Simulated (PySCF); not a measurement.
# CH5AlClFGeO3

The system: CH5AlClFGeO3, a molecule drawn to mimic a surface site (built as: Ge site whose three back bonds go to CH3, F, OAl(OH)2; end group Cl); neutral, singlet. The structure, one conformer, was relaxed in the gas phase by PBE0-D3(BJ)/def2-SVP. No frequency run checks that it is a minimum.

SMILES: [CH3][Ge]([F])([Cl])[O][Al]([OH])[OH]

```xyz
13

Ge   -0.226    1.491    0.197
C    -1.395    1.407   -1.322
F     1.088    2.573   -0.130
O     0.503   -0.010    0.640
Al    0.942   -1.643    0.608
O     1.996   -2.304    1.754
O     0.289   -2.620   -0.611
Cl   -1.218    2.282    1.927
H    -0.840    1.022   -2.189
H    -2.232    0.732   -1.098
H    -1.784    2.410   -1.545
H     2.392   -1.803    2.469
H     0.497   -3.553   -0.689
```
Atoms count from 1 in this order.

Shieldings: GIAO PBE0/pcSseg-1. Shifts are against computed references at the same level: C TMS (σ 184.4 ppm), H TMS (σ 31.27 ppm). Core levels by delta-SCF with SCAN, pcX-2 on the ionised atom and pcseg-1 elsewhere, spin-free X2C (2p3/2 is the spin-free 2p value less a third of a first-order spin-orbit splitting); from the vacuum level, for chosen atoms.

Q: Give the NMR and core-level values of the distinct atoms.

A: 
```json
{"atoms": "Ge1", "bonded to": "1 C + 1 Cl + 1 F + 1 O", "σ (ppm)": "1273.3", "δ (ppm)": "-", "core level (eV)": "-"}
{"atoms": "C2", "bonded to": "1 Ge + 3 H", "σ (ppm)": "179.3", "δ (ppm)": "5.1", "core level (eV)": "1s 291.19"}
{"atoms": "F3", "bonded to": "1 Ge", "σ (ppm)": "304.7", "δ (ppm)": "-", "core level (eV)": "1s 691.39"}
{"atoms": "O4", "bonded to": "1 Al + 1 Ge", "σ (ppm)": "264.2", "δ (ppm)": "-", "core level (eV)": "1s 537.65"}
{"atoms": "Al5", "bonded to": "3 O", "σ (ppm)": "481.6", "δ (ppm)": "-", "core level (eV)": "2p3/2 81.21"}
{"atoms": "O6", "bonded to": "1 Al + 1 H", "σ (ppm)": "327.5", "δ (ppm)": "-", "core level (eV)": "-"}
{"atoms": "O7", "bonded to": "1 Al + 1 H", "σ (ppm)": "332.5", "δ (ppm)": "-", "core level (eV)": "-"}
{"atoms": "Cl8", "bonded to": "1 Ge", "σ (ppm)": "868.1", "δ (ppm)": "-", "core level (eV)": "2p3/2 205.77"}
{"atoms": "H9 H10 H11", "bonded to": "1 C", "σ (ppm)": "30.36", "δ (ppm)": "0.91", "core level (eV)": "-"}
{"atoms": "H12", "bonded to": "1 O", "σ (ppm)": "29.89", "δ (ppm)": "1.38", "core level (eV)": "-"}
{"atoms": "H13", "bonded to": "1 O", "σ (ppm)": "30.06", "δ (ppm)": "1.21", "core level (eV)": "-"}
```

Values are those of this one static structure, with the three H of a rotating XH3 group averaged; atoms that internal rotation interchanges would show their mean in an NMR spectrum.

Q: By CAM-B3LYP/def2-SVPD (TDDFT singlets, Tamm-Dancoff triplets), where does absorption start?

A: The first singlet with intensity lies at 7.31 eV (f 0.020); what lies below it is dark. The lowest singlet lies at 7.07 eV (f 0.000), the strongest of the first 6 at 7.36 eV (f 0.072), the lowest triplet at 6.75 eV.

Shieldings and excitations lack spin-orbit coupling, which matters at and next to atoms heavier than Zn.

Cost: 3 timed runs behind this (inputs of 13 atoms) needed 49 s to 10 min of wall time each, on one thread of Arm Neoverse V1. For example: PBE0/pcSseg-1 NMR shielding, 49 s; TDDFT CAM-B3LYP/def2-SVPD, 10 min. Each time covers all that its run computed. The hosts were shared with other jobs, which can slow a run.
